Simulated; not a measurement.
Geometry (Å), basis def2-TZVP:
```xyz
3

Cl    -0.02373    -0.01751    -1.26491
H      0.02465    -0.02448     0.16605
H     -0.03278     0.01189     1.12037
```

Output of a run of the program:

```
Functional definition: B3LYP
integrals: 0.01 GiB planned
351 factors; their error is unknown
mean field: 0.11 GiB planned
mean field evaluation 1: about -12553.3747 eV, gradient 6.1e0 eV
mean field evaluation 2: about -12553.4906 eV, gradient 5.5e0 eV
mean field evaluation 4: about -12553.6189 eV, gradient 4.1e-1 eV
mean field evaluation 8: about -12553.6494 eV, gradient 1.1e-2 eV
mean field evaluation 16: about -12553.6494 eV, gradient 2.1e-5 eV
mean field -12553.64940153 eV, -461.3381063370 hartree, gradient 2.1e-5 eV, S^2 0.757510; 0 other end points of the search recorded, 0 dependent functions left out
the calculation of the forces begins
reference -12553.64958784 eV, -461.3381131837 hartree; 10, 9 occupied and 39, 40 virtual orbitals, 351 factors
relax step   1: F+E_penalty+E_count = -12553.69083368 eV  Δ(F+E_penalty+E_count) = +0.000e0 eV  max|allowed force component| = 6.857e-1 eV/Å  Δτ_max = 0.0000 Å  (28 SCF iters, accepted)
these checks for a lower state are left out or cut short: starts, cluster_reference, orbital_swaps, neighbouring_geometries, increment
integrals: 0.01 GiB planned
351 factors; their error is unknown
mean field: 0.11 GiB planned
mean field -12553.66244879 eV, -461.3385858150 hartree, gradient 5.8e-6 eV, S^2 0.757889; 0 other end points of the search recorded, 0 dependent functions left out
the calculation of the forces begins
reference -12553.66263578 eV, -461.3385926867 hartree; 10, 9 occupied and 39, 40 virtual orbitals, 351 factors
relax step   2: F+E_penalty+E_count = -12553.70374119 eV  Δ(F+E_penalty+E_count) = -1.291e-2 eV  max|allowed force component| = 6.456e-1 eV/Å  Δτ_max = 0.0143 Å  (31 SCF iters, accepted)
these checks for a lower state are left out or cut short: starts, cluster_reference, orbital_swaps, neighbouring_geometries, increment
integrals: 0.01 GiB planned
351 factors; their error is unknown
mean field: 0.11 GiB planned
mean field evaluation 32: about -12553.7335 eV, gradient 8.1e-6 eV
mean field -12553.73346109 eV, -461.3411954690 hartree, gradient 8.1e-6 eV, S^2 0.758198; 0 other end points of the search recorded, 0 dependent functions left out
the calculation of the forces begins
reference -12553.73364868 eV, -461.3412023627 hartree; 10, 9 occupied and 39, 40 virtual orbitals, 351 factors
relax step   3: F+E_penalty+E_count = -12553.77132929 eV  Δ(F+E_penalty+E_count) = -6.759e-2 eV  max|allowed force component| = 6.702e-1 eV/Å  Δτ_max = 0.0864 Å  (32 SCF iters, accepted)
these checks for a lower state are left out or cut short: starts, cluster_reference, orbital_swaps, neighbouring_geometries, increment
integrals: 0.01 GiB planned
351 factors; their error is unknown
mean field: 0.11 GiB planned
mean field -12553.79499190 eV, -461.3434566843 hartree, gradient 2.5e-5 eV, S^2 0.756588; 0 other end points of the search recorded, 0 dependent functions left out
the calculation of the forces begins
reference -12553.79517797 eV, -461.3434635223 hartree; 10, 9 occupied and 39, 40 virtual orbitals, 351 factors
relax step   4: F+E_penalty+E_count = -12553.82828854 eV  Δ(F+E_penalty+E_count) = -5.696e-2 eV  max|allowed force component| = 4.287e-1 eV/Å  Δτ_max = 0.0885 Å  (39 SCF iters, accepted)
these checks for a lower state are left out or cut short: starts, cluster_reference, orbital_swaps, neighbouring_geometries, increment
integrals: 0.01 GiB planned
351 factors; their error is unknown
mean field: 0.11 GiB planned
mean field -12553.81327094 eV, -461.3441284269 hartree, gradient 6.8e-6 eV, S^2 0.753740; 0 other end points of the search recorded, 0 dependent functions left out
the calculation of the forces begins
reference -12553.81345745 eV, -461.3441352810 hartree; 10, 9 occupied and 39, 40 virtual orbitals, 351 factors
relax step   5: F+E_penalty+E_count = -12553.84479380 eV  Δ(F+E_penalty+E_count) = -1.651e-2 eV  max|allowed force component| = 1.697e0 eV/Å  Δτ_max = 0.1952 Å  (54 SCF iters, accepted)
these checks for a lower state are left out or cut short: starts, cluster_reference, orbital_swaps, neighbouring_geometries, increment
integrals: 0.01 GiB planned
351 factors; their error is unknown
mean field: 0.11 GiB planned
[...]
relax step   6: F+E_penalty+E_count = -12553.90050281 eV  Δ(F+E_penalty+E_count) = -5.571e-2 eV  max|allowed force component| = 4.056e-1 eV/Å  Δτ_max = 0.1465 Å  (46 SCF iters, accepted)
these checks for a lower state are left out or cut short: starts, cluster_reference, orbital_swaps, neighbouring_geometries, increment
integrals: 0.01 GiB planned
351 factors; their error is unknown
mean field: 0.11 GiB planned
mean field -12553.87267143 eV, -461.3463113545 hartree, gradient 8.7e-6 eV, S^2 0.753153; 0 other end points of the search recorded, 0 dependent functions left out
the calculation of the forces begins
reference -12553.87286940 eV, -461.3463186298 hartree; 10, 9 occupied and 39, 40 virtual orbitals, 351 factors
relax step   7: F+E_penalty+E_count = -12553.89998651 eV  Δ(F+E_penalty+E_count) = +5.163e-4 eV  max|allowed force component| = 6.186e-1 eV/Å  Δτ_max = 0.2000 Å  (49 SCF iters, rejected (line search))
these checks for a lower state are left out or cut short: starts, cluster_reference, orbital_swaps, neighbouring_geometries, increment
integrals: 0.01 GiB planned
351 factors; their error is unknown
mean field: 0.11 GiB planned
mean field -12553.87995139 eV, -461.3465788880 hartree, gradient 6.6e-6 eV, S^2 0.753242; 0 other end points of the search recorded, 0 dependent functions left out
the calculation of the forces begins
reference -12553.88014512 eV, -461.3465860077 hartree; 10, 9 occupied and 39, 40 virtual orbitals, 351 factors
relax step   8: F+E_penalty+E_count = -12553.90866701 eV  Δ(F+E_penalty+E_count) = -8.164e-3 eV  max|allowed force component| = 1.229e-1 eV/Å  Δτ_max = 0.0812 Å  (47 SCF iters, accepted)
these checks for a lower state are left out or cut short: starts, cluster_reference, orbital_swaps, neighbouring_geometries, increment
integrals: 0.01 GiB planned
351 factors; their error is unknown
mean field: 0.11 GiB planned
mean field evaluation 96: about -12553.8809 eV, gradient 1.7e-5 eV
mean field -12553.88094709 eV, -461.3466154795 hartree, gradient 7.8e-6 eV, S^2 0.753221; 0 other end points of the search recorded, 0 dependent functions left out
the calculation of the forces begins
reference -12553.88114101 eV, -461.3466226059 hartree; 10, 9 occupied and 39, 40 virtual orbitals, 351 factors
relax step   9: F+E_penalty+E_count = -12553.90958968 eV  Δ(F+E_penalty+E_count) = -9.227e-4 eV  max|allowed force component| = 1.500e-1 eV/Å  Δτ_max = 0.0197 Å  (49 SCF iters, accepted)
these checks for a lower state are left out or cut short: starts, cluster_reference, orbital_swaps, neighbouring_geometries, increment
integrals: 0.01 GiB planned
351 factors; their error is unknown
mean field: 0.11 GiB planned
mean field -12553.85696221 eV, -461.3457340514 hartree, gradient 2.8e-6 eV, S^2 0.753140; 0 other end points of the search recorded, 0 dependent functions left out
the calculation of the forces begins
reference -12553.85716132 eV, -461.3457413687 hartree; 10, 9 occupied and 39, 40 virtual orbitals, 351 factors
relax step  10: F+E_penalty+E_count = -12553.88436175 eV  Δ(F+E_penalty+E_count) = +2.523e-2 eV  max|allowed force component| = 9.387e-1 eV/Å  Δτ_max = 0.1442 Å  (48 SCF iters, rejected (line search))
these checks for a lower state are left out or cut short: starts, cluster_reference, orbital_swaps, neighbouring_geometries, increment
integrals: 0.01 GiB planned
351 factors; their error is unknown
mean field: 0.11 GiB planned
mean field -12553.88495040 eV, -461.3467625985 hartree, gradient 9.4e-6 eV, S^2 0.753168; 0 other end points of the search recorded, 0 dependent functions left out
the calculation of the forces begins
reference -12553.88514582 eV, -461.3467697799 hartree; 10, 9 occupied and 39, 40 virtual orbitals, 351 factors
relax step  11: F+E_penalty+E_count = -12553.91310348 eV  Δ(F+E_penalty+E_count) = -3.514e-3 eV  max|allowed force component| = 1.239e-1 eV/Å  Δτ_max = 0.0721 Å  (46 SCF iters, accepted)
these checks for a lower state are left out or cut short: starts, cluster_reference, orbital_swaps, neighbouring_geometries, increment
integrals: 0.01 GiB planned
351 factors; their error is unknown
mean field: 0.11 GiB planned
mean field evaluation 128: about -12553.8564 eV, gradient 6.6e-1 eV
mean field -12553.88816433 eV, -461.3468807079 hartree, gradient 9.6e-6 eV, S^2 0.753145; 0 other end points of the search recorded, 0 dependent functions left out
the calculation of the forces begins
reference -12553.88835872 eV, -461.3468878519 hartree; 10, 9 occupied and 39, 40 virtual orbitals, 351 factors
relax step  12: F+E_penalty+E_count = -12553.91698051 eV  Δ(F+E_penalty+E_count) = -3.877e-3 eV  max|allowed force component| = 5.802e-2 eV/Å  Δτ_max = 0.0750 Å  (46 SCF iters, accepted)
these checks for a lower state are left out or cut short: starts, cluster_reference, orbital_swaps, neighbouring_geometries, increment
integrals: 0.01 GiB planned
351 factors; their error is unknown
mean field: 0.11 GiB planned
mean field -12553.89093962 eV, -461.3469826980 hartree, gradient 5.3e-6 eV, S^2 0.753113; 0 other end points of the search recorded, 0 dependent functions left out
the calculation of the forces begins
reference -12553.89113273 eV, -461.3469897947 hartree; 10, 9 occupied and 39, 40 virtual orbitals, 351 factors
relax step  13: F+E_penalty+E_count = -12553.92052527 eV  Δ(F+E_penalty+E_count) = -3.545e-3 eV  max|allowed force component| = 2.250e-2 eV/Å  Δτ_max = 0.1125 Å  (47 SCF iters, accepted)
these checks for a lower state are left out or cut short: starts, cluster_reference, orbital_swaps, neighbouring_geometries, increment
integrals: 0.01 GiB planned
351 factors; their error is unknown
mean field: 0.11 GiB planned
mean field evaluation 160: about -12553.8915 eV, gradient 3.4e-6 eV
mean field -12553.89146568 eV, -461.3470020304 hartree, gradient 3.4e-6 eV, S^2 0.753105; 0 other end points of the search recorded, 0 dependent functions left out
the calculation of the forces begins
reference -12553.89165859 eV, -461.3470091199 hartree; 10, 9 occupied and 39, 40 virtual orbitals, 351 factors
relax step  14: F+E_penalty+E_count = -12553.92116150 eV  Δ(F+E_penalty+E_count) = -6.362e-4 eV  max|allowed force component| = 4.609e-3 eV/Å  Δτ_max = 0.0443 Å  (44 SCF iters, accepted)
these checks for a lower state are left out or cut short: starts, cluster_reference, orbital_swaps, neighbouring_geometries, increment
integrals: 0.01 GiB planned
351 factors; their error is unknown
mean field: 0.11 GiB planned
mean field -12553.88289410 eV, -461.3466870309 hartree, gradient 6.3e-6 eV, S^2 0.753109; 0 other end points of the search recorded, 0 dependent functions left out
the calculation of the forces begins
reference -12553.88308763 eV, -461.3466941427 hartree; 10, 9 occupied and 39, 40 virtual orbitals, 351 factors
relax step  15: F+E_penalty+E_count = -12553.91298550 eV  Δ(F+E_penalty+E_count) = +8.176e-3 eV  max|allowed force component| = 6.421e-1 eV/Å  Δτ_max = 0.0840 Å  (49 SCF iters, rejected (line search))
these checks for a lower state are left out or cut short: starts, cluster_reference, orbital_swaps, neighbouring_geometries, increment
integrals: 0.01 GiB planned
351 factors; their error is unknown
mean field: 0.11 GiB planned
mean field -12553.89160073 eV, -461.3470069935 hartree, gradient 3.4e-6 eV, S^2 0.753103; 0 other end points of the search recorded, 0 dependent functions left out
the calculation of the forces begins
reference -12553.89179371 eV, -461.3470140855 hartree; 10, 9 occupied and 39, 40 virtual orbitals, 351 factors
relax step  16: F+E_penalty+E_count = -12553.92127303 eV  Δ(F+E_penalty+E_count) = -1.115e-4 eV  max|allowed force component| = 1.924e-3 eV/Å  Δτ_max = 0.0189 Å  (49 SCF iters, accepted)
these checks for a lower state are left out or cut short: starts, cluster_reference, orbital_swaps, neighbouring_geometries, increment
integrals: 0.01 GiB planned
351 factors; their error is unknown
mean field: 0.11 GiB planned
mean field evaluation 192: about -12553.8916 eV, gradient 5.7e-4 eV
mean field -12553.89159412 eV, -461.3470067507 hartree, gradient 5.1e-6 eV, S^2 0.753103; 0 other end points of the search recorded, 0 dependent functions left out
the calculation of the forces begins
reference -12553.89178713 eV, -461.3470138436 hartree; 10, 9 occupied and 39, 40 virtual orbitals, 351 factors
relax step  17: F+E_penalty+E_count = -12553.92128622 eV  Δ(F+E_penalty+E_count) = -1.319e-5 eV  max|allowed force component| = 2.509e-2 eV/Å  Δτ_max = 0.0138 Å  (40 SCF iters, accepted)
these checks for a lower state are left out or cut short: starts, cluster_reference, orbital_swaps, neighbouring_geometries, increment
integrals: 0.01 GiB planned
351 factors; their error is unknown
mean field: 0.11 GiB planned
mean field -12553.89160570 eV, -461.3470071762 hartree, gradient 5.5e-6 eV, S^2 0.753103; 0 other end points of the search recorded, 0 dependent functions left out
the calculation of the forces begins
reference -12553.89179867 eV, -461.3470142677 hartree; 10, 9 occupied and 39, 40 virtual orbitals, 351 factors
relax step  18: F+E_penalty+E_count = -12553.92129740 eV  Δ(F+E_penalty+E_count) = -1.118e-5 eV  max|allowed force component| = 6.781e-4 eV/Å  Δτ_max = 0.0006 Å  (37 SCF iters, accepted)
integrals: 0.01 GiB planned
351 factors; their error is unknown
mean field: 0.11 GiB planned
mean field evaluation 224: about -12553.8916 eV, gradient 2.1e-4 eV
mean field -12553.89160570 eV, -461.3470071762 hartree, gradient 5.5e-6 eV, S^2 0.753103; 5 other end points of the search recorded, 0 dependent functions left out
the calculation of the forces begins
reference -12553.89179867 eV, -461.3470142677 hartree; 10, 9 occupied and 39, 40 virtual orbitals, 351 factors
Total energy: -12553.92149037 eV, -461.3481054176 hartree
Atom 0 at     0.160609    -0.106893    -1.741893 Å, force    -0.000003     0.000001    -0.000013 eV/Å
Atom 1 at    -0.434595     0.192755     0.840126 Å, force    -0.000675     0.000308    -0.000094 eV/Å
Atom 2 at     0.242125    -0.115961     0.923279 Å, force     0.000678    -0.000309     0.000108 eV/Å
Dipole moment:    -0.007312     0.004135     0.074629 e Å
```

Write an input that produces this run.

One answer among several that fit: 
Input:
```yaml
crystal:
  periodic: [false, false, false]
  atoms:
    - {symbol: Cl, position_ang: [-0.02372545, -0.01750871, -1.26490680]}
    - {symbol: H, position_ang: [0.02464613, -0.02448435, 0.16605180]}
    - {symbol: H, position_ang: [-0.03278059, 0.01189463, 1.12036731]}
basis:
  gaussian:
    orbitals: def2-TZVP
hamiltonian:
  xc: b3lyp
  dispersion: d3bj
magnetization: {spin_polarized: true, initial_magnetization: 1}
relax: {f_tol: 0.002, max_steps: 150}
```
